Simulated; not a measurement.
## Telling isomers of CH7OSiTe+ apart by their spectra

These gas-phase data were calculated for one isomer of CH7OSiTe+ at PBE0-D3(BJ)/def2-SVP (harmonic, unscaled wavenumbers; equilibrium rotational constants with average atomic masses):

```
rotational constants            : 5.333, 1.347, 1.162 GHz
all wavenumbers above 1500 cm⁻¹ : 3815, 3715, 3183, 3167, 3061, 2300, 2149, 1582
```

Candidates:

(1) `C[Si@H](O)[TeH2+]`, a singlet
(2) `C[Si@H]([OH2+])[TeH]`, a singlet

Assign the data to one candidate and say why.

Candidate (2). 2 modes lie between 3300 and 4000 cm⁻¹, one for each O–H bond, while (1) has 1.

The same quantities for all candidates:

```
     rotational constants (GHz)                     wavenumbers above 1500 cm⁻¹  E above the lowest, PBE0-D3(BJ)/def2-SVP (kcal/mol)
(1)          5.406, 1.31, 1.137        3909, 3185, 3164, 3060, 2288, 2168, 2159                                                  2.0
(2)         5.333, 1.347, 1.162  3815, 3715, 3183, 3167, 3061, 2300, 2149, 1582                                                  0.0
```

Harmonic stretches to hydrogen usually lie a few per cent above observed fundamentals. Each candidate is one conformer. Atoms past krypton carry core potentials. Programs: an electronic-structure code.

Time and hardware: 4 timed runs behind this (inputs of 11 atoms) took 2.8 to 6.2 min of wall time each, on 2 threads of Intel Xeon at 2.5 GHz (Skylake/Cascade Lake). Launch command: `dft run input.yaml --threads 2 --pin off --max-ram 4350MiB --events-out events.jsonl --progress --plain --runs-dir runs`. The hosts were shared, so the times are rough. The program was a development build.
